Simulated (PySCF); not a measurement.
Results of a calculation; reference values are marked as such.
## ZnSiH3O

ZnSiH3O is a small molecule (built as: end group SiH2), neutral, doublet. The structure, one conformer, was relaxed in the gas phase by PBE0-D3(BJ)/def2-SVP. No frequency run checks that it is a minimum.

SMILES: [OH][Zn][SiH2]

Coordinates in Å:
```
O1     -0.999    1.531    1.723
Zn2    -0.332    0.361    0.563
Si3     0.523   -1.344   -0.747
H4     -0.989    2.456    1.461
H5      1.999   -1.358   -0.997
H6     -0.181   -1.678   -2.026
```

EPR values by unrestricted PBE0, IGLO-III on O Si, def2-TZVP-core on Zn, pcH-1 on H (-core: s and p functions uncontracted, three tight s functions added).

**Question.** Predict g and the largest hyperfine couplings. Where does the spin sit?

**Answer.** g = 2.0004, 2.0025, 2.0043. The spin sits on Si3 (102 %, bonded to 1 Zn + 2 H) by Mulliken populations.
| atom | isotope | isotropic (MHz) | dipolar, principal values (MHz) |
| --- | --- | --- | --- |
| Si3 | 29Si | -298.9 | -162.2, 80.3, 81.8 |
| H5 | 1H | -19.5 | -10.5, 2.5, 8.0 |
| H6 | 1H | -19.4 | -10.5, 2.5, 8.0 |
| Zn2 | 67Zn | 9.3 | -4.8, -3.5, 8.3 |
| O1 | 17O | 1.8 | -4.0, 2.0, 2.0 |
| H4 | 1H | -0.7 | -1.7, -0.8, 2.5 |

**Question.** How do the isotropic couplings move with BHandHLYP?

**Answer.** Si3 -298.9 to -335.7 MHz, H5 -19.5 to -8.5 MHz, H6 -19.4 to -8.4 MHz, Zn2 9.3 to 21.8 MHz.

Hyperfine couplings lack scalar relativity, which matters from Cu on.

The 2 runs behind this took 2 min in all, one thread each of Arm Neoverse V1 on a shared host, launched as `OMP_NUM_THREADS=1 python cluster_run.py task.json out`.
